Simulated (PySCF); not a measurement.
Compound: (H2Ga-mu-NCS)2, C₂H₄Ga₂N₂S₂.
Structure used (PBE0-D3(BJ)/def2-SVP), in Å, numbered top down from 1:
```xyz
12
C2H4Ga2N2S2 angstrom
Ga    -0.9923   -1.0024    0.5988
H     -2.0567   -0.3575    1.5359
H     -0.7642   -2.4798    0.1597
N     -0.8119    0.1821   -1.0591
C     -1.5482    0.3579   -2.0091
S     -2.4922    0.5874   -3.2353
Ga     1.0163    0.9763   -0.5957
H      2.0755    0.3211   -1.5319
H      0.7981    2.4577   -0.1652
N      0.8312   -0.1984    1.0674
C      1.5606   -0.3594    2.0254
S      2.4992   -0.5680    3.2599
```

The closed-shell ground state was solved at several levels (PySCF, density fitting, gas phase). The calculation is non-relativistic and has no spin–orbit coupling, an omission that weighs most on gallium. The dipole stays under 0.02 D at every level.

| level | basis functions | total energy (Eh) | HOMO (eV) | LUMO (eV) | gap (eV) |
| --- | --- | --- | --- | --- | --- |
| PBE0/pcSseg-1 (pcSseg-2 on Ga) | 262 | -4833.2987 | -7.73 | -2.07 | 5.66 |
| PBE/pcSseg-1 (pcSseg-2 on Ga) | 262 | -4833.1914 | -6.57 | -2.86 | 3.71 |
| wB97X-D/def2-SVPD | 242 | -4833.4551 | -9.54 | -0.47 | 9.07 |

Task: What might B3LYP/pcSseg-1 (pcSseg-2 on Ga) (262 basis functions) give for the same quantities?

Result: Total energy -4834.4598 Eh, HOMO -7.49 eV, LUMO -2.24 eV, gap 5.25 eV.

Task: Over all these levels, which gives the widest orbital gap and which the narrowest?

Result: wB97X-D/def2-SVPD (range-separated hybrid) has the widest, 9.07 eV, and PBE/pcSseg-1 (pcSseg-2 on Ga) (GGA) the narrowest, 3.71 eV. Functional and basis both differ between the two, so the spread mixes both effects.

Task: In the pcSseg-1 (pcSseg-2 on Ga) basis, how does the gap go with the fixed share of exact exchange?

Result: PBE (0 %) 3.71 eV; B3LYP (20 %) 5.25 eV; PBE0 (25 %) 5.66 eV. Each rise in the share widens the gap here.

One conformer stands for the species.

Note: wB97X-D ran without an empirical dispersion term, which enters the total energy and its gradient alone.

Wall-clock times with 12 atoms in the input: B3LYP/pcSseg-1 Ga:pcSseg-2 NMR shielding, 44 s; PBE/pcSseg-1 Ga:pcSseg-2 NMR shielding, 54 s; PBE0/pcSseg-1 Ga:pcSseg-2 NMR shielding, 61 s; TDDFT wB97X-D/def2-SVPD, 79 s. They ran on one thread of Intel Xeon 6975P-C. This isn't a like-for-like benchmark. The hosts were shared, so the times are rough.
